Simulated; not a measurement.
`B[SiH](C)BF` + H₂S → `B[SiH](C)S` + `BF`  (cleavage of the Si–B bond)

Isolated molecules relaxed with PBE0-D4/def2-TZVP; ΔE leaves out vibrations. CCSD(T)/CBS adds triple-zeta CCSD(T) − MP2 to the extrapolated MP2 energy (def2 sets, frozen cores). This one scheme is used for every species. DFT in def2-TZVPP. B3LYP here is the variant with VWN-RPA as its local correlation; programs differ in this. Each species was taken in one conformer, which may not be the lowest.

`B[SiH](C)BF`:

Z-matrix (Å, degrees):
```
Si
C 1 1.880
B 1 2.041 2 112.7
B 1 2.001 2 115.7 3 -116.8
H 1 1.496 2 111.1 3 117.9
H 2 1.092 1 111.3 3 -60.3
H 2 1.092 1 110.2 3 59.5
H 2 1.092 1 111.1 3 179.1
F 3 1.324 1 120.0 2 -19.2
H 3 1.203 1 123.9 2 162.0
H 4 1.197 1 122.1 2 18.1
H 4 1.196 1 120.4 2 -166.0
```

H₂S:

```xyz
3

S     0.476    0.042    0.394
H     0.373    0.057   -0.943
H    -0.849   -0.099    0.549
```

`B[SiH](C)S`:

```xyz
11

B     1.325    0.726   -1.316
Si    0.333   -0.364    0.048
C    -0.973    0.594    0.989
S    -0.523   -2.051   -0.972
H     1.623    0.300   -2.393
H     1.676    1.839   -1.047
H     1.366   -0.836    1.024
H    -1.743    0.971    0.313
H    -1.457   -0.040    1.735
H    -0.517    1.443    1.506
H    -1.111   -2.581    0.114
```

`BF`:

Z-matrix (Å, degrees):
```
B
F 1 1.317
H 1 1.197 2 117.8
H 1 1.198 2 117.8 3 -180.0
```

| level | ΔE (kJ/mol) | difference from CCSD(T)/CBS |
| --- | --- | --- |
| PBE-D4 | -68.6 | 15.5 |
| r2SCAN-D4 | -76.8 | 7.3 |
| PBE0-D4 | -77.0 | 7.1 |
| B3LYP-D4 | -80.8 | 3.3 |
| ωB97X-V | -81.6 | 2.5 |
| ωB97M-V | -84.2 | -0.1 |
| B2PLYP | -83.7 | 0.4 |
| PBE | -66.7 | 17.4 |
| r2SCAN | -76.5 | 7.6 |
| PBE0 | -75.4 | 8.7 |
| B3LYP | -77.5 | 6.6 |
| HF/def2-TZVPP | -95.7 | -11.6 |
| MP2/def2-TZVPP | -93.3 | -9.2 |
| SCS-MP2/def2-TZVPP | -91.6 | -7.5 |
| CCSD/def2-TZVPP | -82.1 | 2.0 |
| CCSD(T)/def2-TZVPP | -81.0 | 3.1 |
| HF/def2-QZVPP | -95.8 | -11.7 |
| MP2/def2-QZVPP | -95.1 | -11.0 |
| SCS-MP2/def2-QZVPP | -93.4 | -9.3 |
| HF/CBS(def2) | -95.9 | -11.8 |
| MP2/CBS(def2) | -96.4 | -12.3 |
| CCSD/CBS(def2) | -85.2 | -1.1 |
| CCSD(T)/CBS | -84.1 | 0 |

Largest T1 diagnostic among the species: 0.014.

The D4 term adds −3.3 kJ/mol with B3LYP and −1.6 kJ/mol with PBE0; it sums over pairs of atoms, weighted by their polarisabilities, and B3LYP, whose exchange is more repulsive, gets the larger term. From PBE to PBE0 (25 % exact exchange), in def2-TZVPP and without D4, ΔE moves by −8.7 kJ/mol.

CCSD(T)/CBS has its own doubt, a few kJ/mol and more with outer-core shells, so smaller differences from it don't rank the levels.

Wall times of runs on species here (3 to 12 atoms): B97M-V/def2-TZVPP single point (3 runs), 0.55 to 23 s each on 2 threads; PBE0-D4/def2-TZVPP single point (4 runs), 0.25 to 8.5 s each on 2 to 4 threads; B3LYP-D4/def2-TZVPP single point (4 runs), 0.25 to 13 s each on 2 to 4 threads; CCSD(T)/def2-QZVPP single point (2 runs), 4.8 to 8 s each on 2 threads; PBE0-D4/def2-TZVP relaxation (4 runs), 0.6 s to 1.8 min each on 2 to 4 threads; CCSD(T)/def2-TZVPP single point (4 runs), 0.3 s to 13 min each on 2 to 4 threads. They ran on Arm Neoverse N1 or Arm Neoverse V1 (where recorded). Some hosts were shared, so the times are rough. The program was a development build.
